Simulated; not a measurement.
Polarisabilities and homonuclear dispersion coefficients (atomic units). Method: scalar-relativistic Kohn-Sham, LB94 model potential, spin-polarised, spherical densities, finite nucleus; open shells are filled with parallel spins first (spin-orbit coupling, left out, can overturn this in heavy ions); Fermi nuclear charge, rms radius of each element as measured or else 0.836 A^(1/3) + 0.57 fm; computed with a radial shooting solver on a logarithmic mesh with Libxc functionals. Response by self-consistent Sternheimer equations with the Hartree and adiabatic LDA kernel, the relativistic mass of each level held fixed and spin-orbit coupling left out. For heavy and open-shell atoms this level of theory can miss by tens of per cent. "Uncoupled" leaves out the induced potential. Quadrupole and octupole values are given only where no p, d or f shell is open.

species      configuration  alpha1 (bohr^3)  alpha1, uncoupled  alpha2 (bohr^5)  alpha3 (bohr^7)     C6     C8  recommended alpha1
Tl+                   [Hg]            17.16              34.43            71.43            691.8  134.7   3097                   -
K+                    [Ar]            5.741              8.918            17.88            117.5  24.79  430.8                   -
Nb            [Kr] 4d4 5s1            71.11              121.4                -                -  732.1      -            98 +/- 8
Pu            [Rn] 5f6 7s2            107.9              213.0                -                -      -      -          132 +/- 20
Ni            [Ar] 3d8 4s2            34.96              62.34                -                -  245.9      -            49 +/- 3
Pa        [Rn] 5f2 6d1 7s2            121.9              231.0                -                -   1949      -          154 +/- 20
Eu3+              [Xe] 4f6            5.931              10.88                -                -  33.85      -                   -
I        [Kr] 4d10 5s2 5p5            31.32              51.05                -                -  332.5      -        32.9 +/- 1.3
Pb+               [Hg] 6p1            22.56              37.47                -                -  186.0      -                   -

Recommended values: Schwerdtfeger and Nagle, table of static dipole polarisabilities (2023 update), measured or computed.

Run times: 9 timed runs behind this took 0.38 to 1.9 s of wall time each (median 1.1 s), on one thread (processor not recorded).
